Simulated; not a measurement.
Relaxations of different proposals for one formula. [AlH3]+. Multiplicity 2 throughout.

Atoms are numbered as in this geometry, which each start damages in one way:

```xyz
4

Al     0.0000     0.0000     0.0000
H      0.6643    -0.4326     1.3347
H     -0.3115     1.4981    -0.2622
H     -0.3529    -1.0655    -1.0725
```
Charge +1, spin multiplicity 2.

Level of theory: PBE/def2-TZVP, unrestricted as run.

```json
[
 {"": "A", "start": "bond Al1-H4 stretched by 1.4 A", "first stationary point": "first-order saddle (C2v; mode on H; against the end: Al–H 1.58/2.00 against 1.56/1.68 Å; sorted bond angles differing by up to 51°, perhaps another electronic state)", "final structure": "same bonds", "point group": "C2v", "ΔE (kcal/mol)": "0.0"},
 {"": "B", "start": "all coordinates scaled by 1.25", "first stationary point": "first-order saddle (C2v; mode on H; against the end: Al–H 1.58/2.00 against 1.56/1.68 Å; sorted bond angles differing by up to 51°, perhaps another electronic state)", "final structure": "same bonds", "point group": "C2v", "ΔE (kcal/mol)": "0.0"},
 {"": "C", "start": "bond Al1-H2 stretched by 0.5 A", "first stationary point": "first-order saddle (C2v; mode on H; against the end: Al–H 1.58/2.00 against 1.56/1.68 Å; sorted bond angles differing by up to 51°, perhaps another electronic state)", "final structure": "same bonds", "point group": "C2v", "ΔE (kcal/mol)": "0.0"},
 {"": "D", "start": "all coordinates scaled by 0.88", "first stationary point": "first-order saddle (C2v; mode on H; against the end: Al–H 1.58/2.00 against 1.56/1.68 Å; sorted bond angles differing by up to 51°, perhaps another electronic state)", "final structure": "same bonds", "point group": "C2v", "ΔE (kcal/mol)": "0.0"}
]
```

A symmetric start tends to keep its symmetry and may stop on a saddle point; such points were followed down their imaginary modes. ΔE is the electronic energy of the final structure above the lowest one found. Bonds are judged by distance (1.2 times the sum of covalent radii, 1.32 for bridging hydrogen, 1.5 where pieces are held stiffly; atoms across a flat four-ring of two O, N, S or halogen bridges, and doubly bridged s-block atoms, are not joined). These are local relaxations, not a global search.
